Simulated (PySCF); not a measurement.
Unrelated species, one level of theory. Computed with TDDFT CAM-B3LYP/def2-SVPD, vertical, gas phase, core orbitals frozen in the response (PySCF). Geometries: PBE0-D3(BJ)/def2-SVP; one conformer of each isolated species. Triplets are in the Tamm–Dancoff approximation. Relativistic effects are left out although some hold elements past zinc.

Question: Rank by computed lowest singlet excitation energy, lowest first.
A. `CC1[O][Al]([CH3])([CH3])<-[O]=1`
B. `C#[C][GeH2][NH]C(C)=O`
C. `c1ncsn1`
D. `C=C(C)C#Cc1nccn1[SiH3]`
E. `CC(C)O[SiH2]C#[C][GeH3]`
F. `O=CC1COBOC1`
G. `O[SiH2]O[SiH](O[SiH3])O[SiH3]`

Answer: F (4.15 eV), D (4.46 eV), C (5.30 eV), E (5.50 eV), B (5.70 eV), A (6.70 eV), G (7.58 eV).

```csv
SMILES,S1 (eV),HOMO (eV),α (au),T1 (eV),first f ≥ 0.01 (nm),LUMO (eV),S1 mainly
O=CC1COBOC1,4.15,-9.48,67.6,3.54,173,-0.33,H→L (96%)
C=C(C)C#Cc1nccn1[SiH3],4.46,-7.35,146.2,2.92,278,-0.40,H→L (92%)
c1ncsn1,5.30,-9.57,51.0,4.15,208,-0.43,H-1→L (98%)
CC(C)O[SiH2]C#[C][GeH3],5.50,-9.30,121.7,4.61,179,0.37,H→L (72%)
C#[C][GeH2][NH]C(C)=O,5.70,-9.02,85.4,4.96,178,0.63,H→L+2 (48%)
CC1[O][Al]([CH3])([CH3])<-[O]=1,6.70,-8.97,76.8,5.96,180,0.60,H-2→L+1 (47%)
O[SiH2]O[SiH](O[SiH3])O[SiH3],7.58,-10.12,110.5,7.23,150,0.57,H→L (57%)
```

H and L stand for HOMO and LUMO.

- `O=CC1COBOC1`: S1 has the pattern of n→π* at C=O.
- `C=C(C)C#Cc1nccn1[SiH3]`: Löwdin shares by element: HOMO carbon 54% or more (atoms not listed hold the other 46%); LUMO carbon 56% or more (atoms not listed hold the other 44%).
- `c1ncsn1`: Löwdin shares by element: HOMO sulfur 40%, carbon 35%, nitrogen 15% or more; LUMO nitrogen 33%, carbon 27% or more, sulfur 24% (atoms not listed hold the other 16%).
- `CC(C)O[SiH2]C#[C][GeH3]`: Löwdin shares by element: HOMO carbon 63% or more, silicon 8%, hydrogen 6% or more (atoms not listed hold the other 23%); LUMO carbon 46% or more, silicon 18%, germanium 11% (atoms not listed hold the other 25%).
- `C#[C][GeH2][NH]C(C)=O`: Löwdin shares by element: HOMO oxygen 63%, carbon 18% or more, nitrogen 6%; LUMO germanium 26%, carbon 24% or more, hydrogen 11% or more (atoms not listed hold the other 39%).
- `CC1[O][Al]([CH3])([CH3])<-[O]=1`: Löwdin shares by element: HOMO carbon 57% or more, aluminium 19%, hydrogen 4% or more (atoms not listed hold the other 20%); LUMO aluminium 26%, oxygen 22%, carbon 21% or more (atoms not listed hold the other 32%).
- `O[SiH2]O[SiH](O[SiH3])O[SiH3]`: Löwdin shares by element: HOMO oxygen 45% or more, silicon 9% or more (atoms not listed hold the other 46%); LUMO silicon 28% or more, oxygen 12% or more, hydrogen 9% or more (atoms not listed hold the other 51%).


Run times: 7 timed runs behind this (TDDFT CAM-B3LYP/def2-SVPD; inputs of 7 to 21 atoms) needed 39 s to 18 min of wall time each (median 9.3 min), on one thread of various Arm Neoverse and Intel Xeon processors. The hosts were shared, so the times are rough.
